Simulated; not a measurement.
Consider the ligand exchange at the Si–C bond: `C=COC(=O)[SiH3]` + `[CH3][Al]([F])[SH]` → `[CH3][Al]([F])[S][SiH3]` + `C=COC=O`.

Computed with an electronic-structure code on PBE0-D4/def2-TZVP structures; ΔE is electronic, products minus reactants. CCSD(T)/CBS adds triple-zeta CCSD(T) − MP2 to the extrapolated MP2 energy (def2 sets, frozen cores). DFT in def2-TZVPP. B3LYP here is the variant with VWN-RPA as its local correlation; programs differ in this. One conformer a species, not always the lowest.

| level | ΔE (kcal/mol) | difference from CCSD(T)/CBS |
| --- | --- | --- |
| PBE-D4 | -14.4 | 1.0 |
| r2SCAN-D4 | -15.1 | 0.3 |
| PBE0-D4 | -16.0 | -0.6 |
| B3LYP-D4 | -14.5 | 0.9 |
| ωB97M-V | -15.2 | 0.2 |
| B2PLYP | -14.4 | 1.0 |
| PBE | -13.6 | 1.8 |
| PBE0 | -15.3 | 0.1 |
| B3LYP | -13.1 | 2.3 |
| HF/def2-TZVPP | -15.8 | -0.4 |
| MP2/def2-TZVPP | -16.6 | -1.2 |
| SCS-MP2/def2-TZVPP | -15.7 | -0.3 |
| CCSD/def2-TZVPP | -15.0 | 0.4 |
| HF/def2-QZVPP | -15.7 | -0.3 |
| MP2/def2-QZVPP | -16.9 | -1.5 |
| HF/CBS(def2) | -15.7 | -0.3 |
| CCSD(T)/CBS | -15.4 | 0 |

Largest T1 diagnostic among the species: 0.016.

From PBE to PBE0 (25 % exact exchange), in def2-TZVPP and without D4, ΔE moves by −1.7 kcal/mol. The D4 term adds −1.4 kcal/mol with B3LYP and −0.7 kcal/mol with PBE0; it sums over pairs of atoms, weighted by their polarisabilities, and B3LYP, whose exchange is more repulsive, gets the larger term.

CCSD(T)/CBS has its own doubt, a few kJ/mol and more with outer-core shells, so smaller differences from it don't rank the levels.

Wall times of runs on species here (8 to 12 atoms): PBE-D4/def2-TZVPP single point (4 runs), 1.9 to 2.9 s each; r2SCAN-D4/def2-TZVPP single point (4 runs), 3.3 to 6 s each; MP2/def2-QZVPP single point (4 runs), 14 to 32 s each; CCSD(T)/def2-TZVPP single point (4 runs), 39 s to 5.1 min each. They ran on 2 to 4 threads of Arm Neoverse V1 or Arm Neoverse V2 (where recorded). Some hosts were shared, and the program was a development build.
